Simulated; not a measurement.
Results of a calculation; reference values are marked as such.
Mg2+, 10 electrons, occupied as [Ne]. Level of theory: scalar-relativistic Kohn-Sham, PBE, spin-polarised, spherical densities, finite nucleus; Fermi nuclear charge, rms radius 3.057 fm (a radial shooting solver on a logarithmic mesh with Libxc functionals).

Normalised radial functions P(r) = r R(r), r in bohr:

r            1s       2s
0.01279  0.8885   0.2248
0.01419  0.9691   0.2451
0.01575  1.0550   0.2666
0.01733  1.1390   0.2876
0.01923  1.2349   0.3114
0.02134  1.3356   0.3363
0.02368  1.4405   0.3621
0.02607  1.5405   0.3864
0.02892  1.6514   0.4131
0.03209  1.7637   0.4396
0.03561  1.8759   0.4655
0.0392   1.9779   0.4883
0.04349  2.0846   0.5111
0.04826  2.1849   0.5310
0.05355  2.2763   0.5470
0.05895  2.3499   0.5572
0.06541  2.4151   0.5621
0.07258  2.4619   0.5593
0.08053  2.4872   0.5472
0.08864  2.4886   0.5263
0.09836  2.4642   0.4919
0.1091   2.4108   0.4438
0.1211   2.3273   0.3807
0.1333   2.2238   0.3085
0.1479   2.0843   0.2147
0.1641   1.9191   0.1050
0.1821   1.7329  -0.0197
0.2005   1.5472  -0.1464
0.2224   1.3376  -0.2935
0.2468   1.1269  -0.4471
0.2739   0.9227  -0.6025
0.3015   0.7462  -0.7427
0.3345   0.5736  -0.8849
0.3712   0.4245  -1.0107
0.4118   0.3013  -1.1138
0.4533   0.2108  -1.1840
0.503    0.1364  -1.2290
0.5582   0.0834  -1.2394
0.6193   0.0480  -1.2148
0.6817   0.0272  -1.1628
0.7564   0.0136  -1.0785
0.8394   0.0063  -0.9710
0.9314   0.0027  -0.8474
1.025    0.0011  -0.7258
1.138    0.0004  -0.5936
1.262    0.0001  -0.4677
1.401    0.0000  -0.3542
1.542    0.0000  -0.2637
1.711    0.0000  -0.1831
1.898    0.0000  -0.1207
2.106    0.0000  -0.0751
2.318    0.0000  -0.0458
2.572    0.0000  -0.0250

1s: eigenvalue -1280.2 eV, 0 radial nodes, <r> = 0.131 bohr, 90 % of the charge inside 0.234 bohr. 2s: eigenvalue -99.968 eV, 1 radial node at r = 0.179 bohr, <r> = 0.695 bohr, 90 % of the charge inside 1.10 bohr.

Time and hardware: the run behind this took 0.09 s on one thread (processor not recorded).
